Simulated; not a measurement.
The numbers below are computed, except where a source is named.
Species: Pa XII. Configuration: [Hg]. Code: a radial shooting solver on a logarithmic mesh with Libxc functionals. Model: scalar-relativistic Kohn-Sham, PBEsol, spin-polarised, spherical densities, finite nucleus; Fermi nuclear charge, rms radius 5.6995 fm.

Normalised radial functions P(r) = r R(r), r in bohr:

r	5s	5d	6s
0.000973	0.1404	0.0000	0.0725
0.001487	0.1818	0.0001	0.0940
0.002272	0.2274	0.0002	0.1175
0.003472	0.2687	0.0007	0.1388
0.005305	0.2872	0.0020	0.1483
0.008171	0.2499	0.0062	0.1290
0.01249	0.1184	0.0182	0.0610
0.01908	-0.1203	0.0500	-0.0625
0.02916	-0.3750	0.1250	-0.1938
0.04455	-0.3858	0.2681	-0.1983
0.06808	0.0789	0.4449	0.0435
0.104	0.5993	0.4493	0.3088
0.1602	0.1112	-0.0191	0.0425
0.2448	-0.8450	-0.6445	-0.4318
0.3741	-0.0642	-0.3737	0.0599
0.5717	1.3934	0.7870	0.6260
0.8736	1.0474	1.2290	-0.3319
1.335	0.2117	0.5966	-1.0725
2.04	0.0092	0.0920	-0.4631
3.142	0.0000	0.0026	-0.0375

5s: eigenvalue -449.20 eV, 4 radial nodes at r = 0.0157, 0.0646, 0.167, 0.380 bohr, <r> = 0.679 bohr, 90 % of the charge inside 0.957 bohr. 5d: eigenvalue -244.70 eV, 2 radial nodes at r = 0.158, 0.434 bohr, <r> = 0.879 bohr, 90 % of the charge inside 1.27 bohr. 6s: eigenvalue -182.99 eV, 5 radial nodes at r = 0.0157, 0.0644, 0.165, 0.364, 0.786 bohr, <r> = 1.35 bohr, 90 % of the charge inside 1.88 bohr.

Time and hardware: the calculation behind this took 0.28 s of wall time on one thread (processor not recorded).
